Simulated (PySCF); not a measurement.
PySCF input (CCSD(T)/cc-pVDZ):

```python
from pyscf import gto, scf, mp, cc as ccmod

mol = gto.M(
    atom='''
    N    -0.01619470   -0.00762807   -1.89004717
    H     0.92908906    0.00565600   -2.25613820
    H    -0.50621993    0.80488266   -2.24706549
    H    -0.48065327   -0.83775629   -2.24065501
    Cl    0.01014705    0.00477949    1.18424016
    H    -0.00135290   -0.00063725   -0.15789378
    ''',
    basis='cc-pvdz',
    charge=0,
    spin=0,
    verbose=4,
)

mf = scf.RHF(mol)
mf.conv_tol = 1e-10
mf.max_cycle = 100
mf.kernel()
mp2 = mp.MP2(mf, frozen=6).run()
cc = ccmod.CCSD(mf, frozen=6)
cc.max_cycle = 100
cc.kernel()
et = cc.ccsd_t()
print(f'E(CCSD(T)) = {cc.e_tot + et:.9f}')
```

Output:

```
PySCF version 2.14.0

[INPUT] verbose = 4
[INPUT] num. atoms = 6
[INPUT] num. electrons = 28
[INPUT] charge = 0
[INPUT] spin (= nelec alpha-beta = 2S) = 0
[INPUT] symmetry False subgroup None
[INPUT] Mole.unit = angstrom
[INPUT] Symbol           X                Y                Z      unit          X                Y                Z       unit  Magmom
[INPUT]  1 N     -0.016194700000  -0.007628070000  -1.890047170000 AA   -0.030603547669  -0.014414963159  -3.571671513809 Bohr   0.0
[INPUT]  2 H      0.929089060000   0.005656000000  -2.256138200000 AA    1.755723868730   0.010688290961  -4.263483297169 Bohr   0.0
[INPUT]  3 H     -0.506219930000   0.804882660000  -2.247065490000 AA   -0.956617026496   1.521007789811  -4.246338360062 Bohr   0.0
[INPUT]  4 H     -0.480653270000  -0.837756290000  -2.240655010000 AA   -0.908303041177  -1.583129947232  -4.234224308535 Bohr   0.0
[INPUT]  5 Cl     0.010147050000   0.004779490000   1.184240160000 AA    0.019175145472   0.009031927115   2.237889568111 Bohr   0.0
[INPUT]  6 H     -0.001352900000  -0.000637250000  -0.157893780000 AA   -0.002556610474  -0.001204227973  -0.298376000972 Bohr   0.0

nuclear repulsion = 49.5218307827161
number of shells = 22
number of NR pGTOs = 95
number of NR cGTOs = 52
basis = cc-pvdz
ecp = {}

******** <class 'pyscf.scf.hf.RHF'> ********
method = RHF
initial guess = minao
damping factor = 0
level_shift factor = 0
DIIS = <class 'pyscf.scf.diis.CDIIS'>
diis_start_cycle = 1
diis_space = 8
diis_damp = 0
SCF conv_tol = 1e-10
SCF conv_tol_grad = None
SCF max_cycles = 100
direct_scf = True
direct_scf_tol = 1e-13
Set gradient conv threshold to 1e-05
Initial guess from minao.
init E= -516.057475958283
  HOMO = -0.332840548518072  LUMO = 0.105414554303917  gap/eV = 11.92553
cycle= 1 E= -516.268742132523  delta_E= -0.211  |g|= 0.28  |ddm|= 1.76
  HOMO = -0.383709920607606  LUMO = 0.132975029252863  gap/eV = 14.05971
cycle= 2 E= -516.294643767966  delta_E= -0.0259  |g|= 0.0818  |ddm|= 0.369
  HOMO = -0.421327244904607  LUMO = 0.150903510142697  gap/eV = 15.57119
cycle= 3 E= -516.2966064926  delta_E= -0.00196  |g|= 0.0226  |ddm|= 0.0822
  HOMO = -0.418956359861102  LUMO = 0.152738947233832  gap/eV = 15.55662
cycle= 4 E= -516.296851555942  delta_E= -0.000245  |g|= 0.00778  |ddm|= 0.0346
  HOMO = -0.419369241132659  LUMO = 0.153773459888263  gap/eV = 15.59601
cycle= 5 E= -516.296877781891  delta_E= -2.62e-05  |g|= 0.00246  |ddm|= 0.00951
  HOMO = -0.419789042000149  LUMO = 0.153667525492593  gap/eV = 15.60455
cycle= 6 E= -516.296880744043  delta_E= -2.96e-06  |g|= 0.000595  |ddm|= 0.00422
  HOMO = -0.419862396678334  LUMO = 0.153742035772563  gap/eV = 15.60857
cycle= 7 E= -516.296880956409  delta_E= -2.12e-07  |g|= 0.000105  |ddm|= 0.00125
  HOMO = -0.419883495947482  LUMO = 0.153754318332075  gap/eV = 15.60948
cycle= 8 E= -516.296880963215  delta_E= -6.81e-09  |g|= 1.49e-05  |ddm|= 0.000259
  HOMO = -0.419883381791559  LUMO = 0.153754854841477  gap/eV = 15.60949
cycle= 9 E= -516.296880963362  delta_E= -1.47e-10  |g|= 3.37e-06  |ddm|= 3.41e-05
  HOMO = -0.419882742544692  LUMO = 0.153755006545887  gap/eV = 15.60948
cycle= 10 E= -516.296880963372  delta_E= -1.01e-11  |g|= 9.64e-07  |ddm|= 9.21e-06
  HOMO = -0.419882845759018  LUMO = 0.153754904477374  gap/eV = 15.60948
Extra cycle  E= -516.296880963372  delta_E= 4.55e-13  |g|= 4.12e-07  |ddm|= 1.97e-06
converged SCF energy = -516.296880963372

******** <class 'pyscf.mp.mp2.RMP2'> ********
nocc = 8, nmo = 46
frozen orbitals 6
E(RMP2) = -516.636385643313  E_corr = -0.339504679941208
E(SCS-RMP2) = -516.632552895473  E_corr = -0.335671932100874
E_corr(same-spin) = -0.0827696351868168
E_corr(oppo-spin) = -0.256735044754391

******** <class 'pyscf.cc.ccsd.CCSD'> ********
CC2 = 0
CCSD nocc = 8, nmo = 46
frozen orbitals 6
max_cycle = 100
direct = 0
conv_tol = 1e-07
conv_tol_normt = 1e-05
diis_space = 6
diis_start_cycle = 0
diis_start_energy_diff = 1e+09
Init t2, MP2 energy = -516.636385644106  E_corr(MP2) -0.3395046807338
Init E_corr(CCSD) = -0.339504680733898
cycle = 1  E_corr(CCSD) = -0.360908475987911  dE = -0.0214037953  norm(t1,t2) = 0.0350796
cycle = 2  E_corr(CCSD) = -0.366899646960705  dE = -0.00599117097  norm(t1,t2) = 0.0111491
cycle = 3  E_corr(CCSD) = -0.368955694316561  dE = -0.00205604736  norm(t1,t2) = 0.00421577
cycle = 4  E_corr(CCSD) = -0.369234439682601  dE = -0.000278745366  norm(t1,t2) = 0.000961343
cycle = 5  E_corr(CCSD) = -0.369204433816908  dE = 3.00058657e-05  norm(t1,t2) = 0.000274793
cycle = 6  E_corr(CCSD) = -0.369199494578795  dE = 4.93923811e-06  norm(t1,t2) = 6.63701e-05
cycle = 7  E_corr(CCSD) = -0.369202035230601  dE = -2.54065181e-06  norm(t1,t2) = 2.68833e-05
cycle = 8  E_corr(CCSD) = -0.369202278011711  dE = -2.42781111e-07  norm(t1,t2) = 9.64179e-06
cycle = 9  E_corr(CCSD) = -0.369201949754486  dE = 3.28257226e-07  norm(t1,t2) = 3.79684e-06
cycle = 10  E_corr(CCSD) = -0.369201868918643  dE = 8.08358423e-08  norm(t1,t2) = 1.31804e-06
CCSD converged
E(CCSD) = -516.6660828322905  E_corr = -0.3692018689186433
CCSD(T) correction = -0.006981181997702
E(CCSD(T)) = -516.673064014
```
